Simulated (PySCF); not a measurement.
C₆H₆NOP.
InChI=1S/C6H6NOP/c1-5(8)6-7-3-2-4-9-6/h2-4H,1H3

Method used: PySCF, TDDFT wB97X-D/def2-SVPD, vertical, gas phase, core orbitals frozen in the response. Isolated species at its GFN2-xTB geometry (one conformer only). Torsions of this conformer, `[CH3:1][C:2](=[O:3])[c:4]1[n:5][cH:6][cH:7][cH:8][p:9]1`: C1–C2–C4–N5 0°.

Broadening: Gaussians 0.5 eV wide at half height, area fixed by f = 4.319×10⁻⁹ ∫ε dν̃. The cross-section is σ = 3.8235×10⁻²¹ ε cm², given in Mb (10⁻¹⁸ cm²). The width is an assumption, not a result. The curve ends short of the highest state used, and states not computed would add to its high-energy end.

λ (nm), σ (Mb) and a bar:
```
    239.9       5.36 #######
    246.3       9.38 ############
    252.7      13.52 #################
    259.0      17.51 ######################
    265.4      21.47 ###########################
    271.8      23.82 ##############################
    278.2      22.63 #############################
    284.6      18.03 #######################
    291.0      12.18 ###############
    297.4       7.25 #########
    303.8       4.03 #####
    310.1       2.29 ###
    316.5       1.38 ##
    322.9       0.88 #
    329.3       0.57 #
    335.7       0.36 
    342.1       0.22 
    348.5       0.15 
    354.9       0.13 
    361.3       0.14 
    367.6       0.16 
    374.0       0.20 
    380.4       0.23 
    386.8       0.25 
    393.2       0.25 
    399.6       0.24 
    406.0       0.22 
    412.4       0.19 
    418.7       0.16 
    425.1       0.13 
    431.5       0.10 
    437.9       0.08 
    444.3       0.06 
    450.7       0.04 
    457.1       0.03 
    463.5       0.02 
    469.8       0.01 
    476.2       0.01 
    482.6       0.01 
    489.0       0.00 
    495.4       0.00 
    501.8       0.00 
    508.2       0.00 
    514.6       0.00
```

Task: Where are the band maxima, and which computed states make them?

Result: 392 nm (3.16 eV), ε about 66, made up of S1 (100%); 273 nm (4.54 eV), ε about 6300, made up of S4 (88%) and S5 (11%) (ε in L mol⁻¹ cm⁻¹; maxima over ε = 5, shares over 10%). The states used: S1 3.16 eV (f 0.0012); S2 4.00 eV (f 0.0044); S3 4.20 eV (f 0.0001); S4 4.50 eV (f 0.105); S5 4.88 eV (f 0.046); S6 5.15 eV (f 0.0075); S7 5.54 eV (f 0.0003); S8 5.77 eV (f 0.0023).

Task: Coming from long wavelengths, where does ε first pass 100 L mol⁻¹ cm⁻¹?

Result: At about 335 nm (3.70 eV), 0.54 eV above S1.

Task: What would ε be at 4.54 eV, the highest of these maxima, with half the width (0.25 eV)?

Result: About 10400 L mol⁻¹ cm⁻¹ against 6250, a factor of about 1.7; a lone state at its own centre would give exactly 2.

Task: Does any computed singlet lie in the visible range?

Result: S1 lies in the visible range (380 to 750 nm), at 392 nm, f = 0.0012; light of that wavelength is violet, and its complementary colour is yellow-green; a Tamm–Dancoff triplet lies at 450 nm, without intensity as long as spin–orbit coupling is left out.

The run took about 2.1 min of CPU time (one thread, shared machine).
